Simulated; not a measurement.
`[F][GaH][GaH2]` + `B1CN1` → `[GaH2][N]1BC1` + `[F][GaH2]` at 600 K and 1 bar (cleavage of the Ga–Ga bond).

Isolated molecules relaxed with PBE0-D4/def2-TZVP; ΔE leaves out vibrations. CBS: MP2 limit from def2 TZ/QZ plus the TZ coupled-cluster correction, frozen cores. This one scheme is used for every species. For Ga outer-core shells are correlated without core-valence functions, which leaves a few kJ/mol of doubt a bond. Scalar relativity is left out up to krypton.

```csv
species,CCSD(T)/CBS energy (Eh),H − E (kJ/mol),S (J/(mol·K))
`[F][GaH][GaH2]`,-3949.49740,105.3,402.8
`B1CN1`,-119.91915,176.3,306.2
`[GaH2][N]1BC1`,-2044.47092,204.0,399.2
`[F][GaH2]`,-2024.95631,68.4,292.7
```

H − E and S are ideal-gas, rigid-rotor, harmonic terms from PBE0-D4/def2-TZVP. 1 Eh = 2625.50 kJ/mol, R = 8.31446 J/(mol·K).

Q: By hand: ΔE, ΔH, ΔS and ΔG.

A: ΔE = (-2044.47092) + (-2024.95631) − (-3949.49740) − (-119.91915) = -0.01068 Eh = -28.0 kJ/mol. Δ(H − E) = 204.0 + 68.4 − 105.3 − 176.3 = -9.2, so ΔH = -37.2 kJ/mol. ΔS = 399.2 + 292.7 − 402.8 − 306.2 = -17.1 J/(mol·K). ΔG = -37.2 − 600 × (-17.1)/1000 = -26.9 kJ/mol.

Q: By hand: the equilibrium constant, and the temperature at which ΔG would vanish if ΔH and ΔS stayed fixed.

A: log₁₀ K = −ΔG/(RT ln 10) = 2.3. ΔG = 0 at ΔH/ΔS = 2175 K, though so small a ΔS makes that figure unsure.

ΔH outweighs TΔS. A doubt of 5 kJ/mol in ΔE shifts log₁₀ K by 0.4 here. These are equilibria of isolated gas molecules and say nothing of rates. Largest T1 diagnostic: 0.014 (customary marks: 0.02 for closed shells, 0.045 for open ones).

Wall times of runs on species here (4 to 9 atoms): PBE0-D4/def2-TZVP relaxation (4 runs), 7 to 68 s each; PBE0-D4/def2-TZVP vibrational analysis (4 runs), 27 s to 3.1 min each. They ran on 2 threads of Arm Neoverse V1 or Intel Xeon Platinum 8581C (where recorded). Some hosts were shared with other jobs. The program was a development build.
